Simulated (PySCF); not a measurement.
# Relativistic effects on the NMR shieldings of `C(=C)(F)C[SeH]`, C3H5FSe

Geometry (Å), atoms numbered from 1 in this order:
```xyz
10

C    -1.2100    0.7300   -0.6893
C    -0.2290    0.5326    0.1874
F     0.5718    1.5466    0.5410
C     0.1232   -0.7285    0.8819
Se    1.8993   -1.4150    0.3846
H    -1.3678    1.7150   -1.1309
H    -1.8604   -0.0945   -0.9801
H     0.1049   -0.5883    1.9726
H    -0.5841   -1.5244    0.6176
H     2.5975   -0.1989    0.8253
```

[PySCF 2.14.0: GIAO shieldings; PBE0/pcJ-1 (dyall-v2z on Se), isolated molecule, finite nuclei, structure from PBE0-D3(BJ)/def2-SVP]

Equivalent atoms are averaged.

Isotropic shieldings, Schrödinger Hamiltonian:
```tsv
atoms	σ (ppm)
Se5	1780
F3	273.7
C1	88.0
C2	8.8
C4	156.8
H6	26.60
H7	26.81
H8/H9	28.52
H10	28.60
```

Task: How do these values change with scalar relativity and with spin–orbit coupling?

Result: 
```tsv
atoms	place against the nearest atom past Zn	scalar change	spin change	σ, full (ppm)
Se5	itself	-20	+275	2035
F3	3 bonds away	-0.6	+4.4	277.5
C1	3 bonds away	+0.1	+1.6	89.8
C2	2 bonds away	-0.3	+1.9	10.4
C4	bonded	-1.3	+11.2	166.7
H6	4 bonds away	0.00	-0.02	26.58
H7	4 bonds away	0.00	-0.05	26.75
H8/H9	2 bonds away	-0.02	-0.20	28.31
H10	bonded	-0.03	+3.01	31.58
```

Scalar change: spin-free X2C less non-relativistic. Spin change: spin–orbit X2C less spin-free X2C; at a heavy nucleus it also holds the spin-dependent field terms, which shield all compounds of the element alike (a few ppm at F already). Among H and C the largest spin change is at C4 (bonded): shielded by 11.2 ppm, so its chemical shift falls against a spin-free estimate.

Task: How much does spin–orbit coupling lower the total energy, and what happens to the HOMO–LUMO gap?

Result: With screened-nuclear spin–orbit coupling the energy falls by 1.8 eV, nearly all of it in the cores of the heavy atoms; the gap stays at 6.20 eV.

Timing: 3 timed runs behind this (PBE0/pcJ-1 Se:dyall-v2z NMR shielding; inputs of 10 atoms) took 31 s to 1.8 min of wall time each, on one thread of Arm Neoverse V2. The hosts were shared, so the times are rough.
